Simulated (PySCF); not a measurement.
Species: C8H8F2.
Atom-mapped SMILES: `[F:1][CH:2]([F:3])[C:4]1=[CH:5][CH:6]=[CH:7][C:8]12[CH2:9][CH2:10]2` (hydrogens: H11 on C2; H12 on C5; H13 on C6; H14 on C7; H15, H16 on C9; H17, H18 on C10)

Computed with PySCF at CAM-B3LYP/def2-SVPD, non-relativistic, on one gas-phase PBE0-D3(BJ)/def2-SVP geometry that isn't relaxed in the solvent. The solvent is an IEF-PCM continuum (Bondi radii, 1.10 Å for H, scaled by 1.2), and excitations are vertical TDDFT with non-equilibrium linear response and a frozen core. Only the electrostatic response of the medium enters.

Gas-phase singlets (H = HOMO, L = LUMO):

| state | E (eV) | λ (nm) | f | leading configurations |
| --- | --- | --- | --- | --- |
| S1 | 4.856 | 255 | 0.098 | H→L 98% |
| S2 | 6.060 | 205 | 0.230 | H-1→L 89%, H→L+7 9% |
| S3 | 6.663 | 186 | 0.002 | H→L+1 79%, H→L+3 17% |
| S4 | 7.027 | 176 | 0.000 | H-2→L 71%, H→L+2 20% |
| S5 | 7.057 | 176 | 0.026 | H→L+2 58%, H-2→L 23% |

Q: Give the list for acetonitrile (ε = 35.69), n² = 1.81.

A: 
| state | E (eV) | λ (nm) | f | leading configurations | change by rank (eV) |
| --- | --- | --- | --- | --- | --- |
| S1 | 4.831 | 257 | 0.123 | H→L 98% | -0.025 |
| S2 | 5.981 | 207 | 0.318 | H-1→L 91% | -0.079 |
| S3 | 6.734 | 184 | 0.001 | H→L+1 64%, H→L+3 26% | +0.071 |
| S4 | 6.970 | 178 | 0.004 | H-2→L 95% | -0.057 |
| S5 | 7.212 | 172 | 0.033 | H→L+2 55%, H→L+1 13% | +0.155 |

Q: Give the list for dimethylsulfoxide (ε = 46.83), n² = 2.19.

A: 
| state | E (eV) | λ (nm) | f | leading configurations | change by rank (eV) |
| --- | --- | --- | --- | --- | --- |
| S1 | 4.816 | 257 | 0.130 | H→L 98% | -0.040 |
| S2 | 5.961 | 208 | 0.346 | H-1→L 92% | -0.099 |
| S3 | 6.728 | 184 | 0.001 | H→L+1 64%, H→L+3 25% | +0.065 |
| S4 | 6.967 | 178 | 0.004 | H-2→L 95% | -0.060 |
| S5 | 7.210 | 172 | 0.035 | H→L+2 55%, H-3→L 14% | +0.153 |

Q: The ground-state energy changes by -0.204 eV from gas to dimethylsulfoxide. By how much does the total energy of gas-phase S1 change?

A: E(S1) = E(S0) + excitation energy, so it changes by -0.204 − 0.040 = -0.244 eV: it is lowered more than the ground state, which is what a red shift means. This is the vertical state, with the slow part of the continuum still set for S0.

Q: How do the frontier levels move from gas to dimethylsulfoxide?

A: 
```
orbital  gas (eV)  solvent (eV)  change (eV)
 LUMO+2      1.71          1.99        +0.28
 LUMO+1      1.48          1.58        +0.10
   LUMO     -0.12         -0.03        +0.09
   HOMO     -7.94         -7.88        +0.06
 HOMO-1     -9.17         -9.06        +0.11
 HOMO-2    -10.55        -10.40        +0.15
 HOMO-3    -11.08        -10.99        +0.09
```

The HOMO–LUMO gap goes from 7.82 to 7.85 eV. Rows go by rank; for HOMO-3, LUMO+1 and LUMO+2 the atom shares or the degeneracy differ between the runs, so the row needn't follow one orbital.

The values belong to the conformer `[F:1][CH:2]([F:3])[C:4]1=[CH:5][CH:6]=[CH:7][C:8]12[CH2:9][CH2:10]2`: F1–C2–C4–C5 119°.

Timing: 3 timed runs behind this (TDDFT CAM-B3LYP/def2-SVPD; inputs of 18 atoms) took 1.9 to 2.6 min of wall time each, on one thread of Arm Neoverse N1. The hosts were shared with other jobs, which can slow a run.
